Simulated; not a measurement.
PBE against PBE0 for ZnBr2, multiplicity 1. Each level is taken at its own relaxed geometries (where no basis is named, def2-TZVP; correlated levels with the program's default frozen cores; DFT functionals carry a dispersion term only where D3 is named).

The structure compared is the lowest at PBE0 among those that both levels reach and that pass the checks made (modes over 15 cm⁻¹, clear bonding, no singlet with degenerate open orbitals and, where defined, T1 under 0.022 for singlets or 0.03 for open shells and <S²> within 0.1 of the pure value). Its geometry at PBE0:

```xyz
3

Zn     0.0000     0.0000     0.0000
Br    -0.2934     1.5446    -1.5757
Br     0.2934    -1.5446     1.5756
```
Charge 0, spin multiplicity 1.

| quantity | PBE | PBE0 | MP2 | PBE − PBE0 |
|---|---|---|---|---|
| lost Zn–Br; formed Br–Br (bonds: 1 Br–Br, 1 Br–Zn) (C∞v) above [Br][Zn][Br] (D∞h) (kcal/mol) | 63.1 | 74.9 | - | -11.8 |
| mean Br–Zn bond (Å) | 2.235 | 2.226 | 2.214 | +0.009 |
| highest mode (cm⁻¹) | 390 | 401 | 407 | -11 |
| harmonic zero-point energy (kcal/mol) | 1.09 | 1.11 | 1.13 | -0.03 |

A dash: that level gave no like point that passes the checks.

Energy differences are electronic, without zero-point terms. The ab initio and DFT runs are restricted. MP2 started from a stationary point reached with PBE0/def2-TZVP. Only some starts were tried; other isomers or loose complexes may lie lower. Modes are matched by rank, not by symmetry. 

PBE0 is itself an approximate functional, so these are differences between two approximations. Differences are taken before rounding.
Like structures have the same bonds, angles within 12° and torsions within 30°; open shells and d-metal species must also agree within 0.045 Å and 12 % in the top mode, and such a diatomic may not be both longer by over 0.015 Å and stiffer by over 3 % at one level, to screen out the grossest mismatches of electronic state.
MP2: Frozen core orbitals: 23, fewer than the noble-gas cores hold.
Bonds are judged by distance (1.2 times the sum of covalent radii, 1.32 for bridging hydrogen, 1.5 where pieces are held stiffly; atoms across a flat four-ring of two O, N, S or halogen bridges, and doubly bridged s-block atoms, are not joined).
